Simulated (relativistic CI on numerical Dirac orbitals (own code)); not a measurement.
# Electric-dipole lines of Db¹⁰²⁺

Computed by Dirac-Coulomb-Breit CI, KLI orbitals optimised for each configuration, model QED, unscaled Slater integrals (own radial code, finite nucleus).

CI space (outside the closed core 1s2): 2s, 2p, 3s, 3p, 3d, 4s, 4p, 4d, 4f, 5s, 5p, 5d, 5f, 5g, 6s, 6p, 6d. Levels of other configurations are missing.

```
λ vac (nm)            Lower            Upper   A (s⁻¹)        gf  Branching (%)
   0.04302   2p 2P°_1/2 [2]    3d 2D_3/2 [7]  7.60e+15  8.44e-01           85.0
   0.04387   2p 2P°_3/2 [3]   4d 2D_5/2 [14]  2.33e+15  4.04e-01           73.9
   0.04646    2s 2S_1/2 [1]   3p 2P°_1/2 [5]  4.20e+15  2.72e-01           99.4
   0.05855   2p 2P°_3/2 [3]    3d 2D_5/2 [8]  7.10e+15  2.19e+00           98.0
   0.11306   3p 2P°_3/2 [6]   5d 2D_5/2 [21]  3.92e+14  4.51e-01           23.8
   0.11314    3d 2D_3/2 [7]  5f 2F°_5/2 [20]  5.37e+14  6.18e-01           58.6
   0.11857    3d 2D_5/2 [8]  5f 2F°_7/2 [23]  5.13e+14  8.65e-01           60.4
   0.12568   3p 2P°_1/2 [5]   4d 2D_3/2 [12]  5.12e+14  4.85e-01           12.9
   0.14530    2s 2S_1/2 [1]   2p 2P°_3/2 [3]  4.15e+14  5.25e-01           99.5
   0.16207   3p 2P°_3/2 [6]   4d 2D_5/2 [14]  7.74e+14  1.83e+00           24.5
   0.16223    3d 2D_3/2 [7]  4f 2F°_5/2 [13]  1.55e+15  3.67e+00           89.5
   0.17233    3d 2D_5/2 [8]  4f 2F°_7/2 [15]  1.54e+15  5.49e+00           95.5
   0.19494   3p 2P°_3/2 [6]    4s 2S_1/2 [9]  4.39e+14  5.00e-01           33.9
   0.34846  4p 2P°_3/2 [11]   5d 2D_5/2 [21]  1.57e+14  1.71e+00            9.5
   0.34881   4d 2D_3/2 [12]  5f 2F°_5/2 [20]  2.76e+14  3.03e+00           30.2
   0.36751  4f 2F°_5/2 [13]   5g 2G_7/2 [22]  4.76e+14  7.70e+00           93.7
   0.36755   4d 2D_5/2 [14]  5f 2F°_7/2 [23]  2.91e+14  4.71e+00           34.2
   0.37620  4f 2F°_7/2 [15]   5g 2G_9/2 [24]  4.77e+14  1.01e+01           97.1
   0.42648  4p 2P°_3/2 [11]   5s 2S_1/2 [16]  1.43e+14  7.79e-01           18.4
   0.48935    3s 2S_1/2 [4]   3p 2P°_3/2 [6]  6.78e+13  9.74e-01            4.3
   0.50378   3p 2P°_1/2 [5]    3d 2D_3/2 [7]  4.37e+13  6.65e-01            0.5
   0.64215  5p 2P°_3/2 [18]   6d 2D_5/2 [29]  4.57e+13  1.70e+00            4.7
   0.79546  5p 2P°_3/2 [18]   6s 2S_1/2 [25]  5.61e+13  1.06e+00           11.6
    1.1832    4s 2S_1/2 [9]  4p 2P°_3/2 [11]  1.65e+13  1.38e+00            1.6
    1.2146  4p 2P°_1/2 [10]   4d 2D_3/2 [12]  1.33e+13  1.18e+00            0.3
    2.3539   5s 2S_1/2 [16]  5p 2P°_3/2 [18]  5.35e+12  1.78e+00            0.8
    2.4129  5p 2P°_1/2 [17]   5d 2D_3/2 [19]  4.68e+12  1.63e+00            0.2
    4.1284   6s 2S_1/2 [25]  6p 2P°_3/2 [27]  2.11e+12  2.16e+00            0.5
    4.2287  6p 2P°_1/2 [26]   6d 2D_3/2 [28]  1.91e+12  2.05e+00            0.2
    9.9827  5p 2P°_3/2 [18]   5d 2D_5/2 [21]  8.63e+10  7.73e-01            0.0
```

Terms are leading LS components. Brackets give the number of a level in order of energy, since labels repeat. The list gives strong lines, with weight on those to low levels, without lines whose two gauges differ by over a factor of 2.5. Levels whose partners in the same complex of configurations lie outside the list can be far off, and so can their lines. Rates are taken at the computed energies, electric ones in the length gauge.

At this charge energies of transitions that change n are usually good to better than 1 %, and those within a shell (Δn = 0) to a few per cent.

Cost: the calculation behind this took 0.99 s (wall time) on one thread (processor not recorded).
